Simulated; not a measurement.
Results of a calculation; reference values are marked as such.
All-electron atom: Es98+ in 1s1. Code: a radial shooting solver on a logarithmic mesh with Libxc functionals. Model: Dirac Kohn-Sham, PBE, spin-unpolarised, spherical densities, point nucleus.

Normalised radial functions P(r) = r R(r) (large component), r in bohr:

```
   r/bohr * 1s1/2 (the largest magnitude, 7.3, reaches the edge; | marks zero)
 0.000547 |                 *
0.0006317 |                   *
0.0007295 |                    *
0.0008493 |                       *
0.0009808 |                         *
 0.001133 |                           *
 0.001308 |                             *
 0.001511 |                                *
 0.001759 |                                   *
 0.002031 |                                     *
 0.002346 |                                        *
 0.002709 |                                           *
 0.003129 |                                             *
 0.003642 |                                                *
 0.004207 |                                                  *
 0.004858 |                                                    *
  0.00561 |                                                     *
 0.006479 |                                                      *
 0.007543 |                                                      *
 0.008711 |                                                     *
  0.01006 |                                                   *
  0.01162 |                                                 *
  0.01342 |                                             *
   0.0155 |                                        *
  0.01804 |                                   *
  0.02083 |                             *
  0.02406 |                       *
  0.02779 |                 *
  0.03209 |            *
  0.03736 |        *
  0.04315 |    *
  0.04983 |  *
```

1s1/2: eigenvalue -156652 eV, 0 radial nodes, <r> = 0.0120 bohr, 90 % of the charge inside 0.0225 bohr.

The calculation behind this took 0.02 s (wall time) on one thread (processor not recorded).
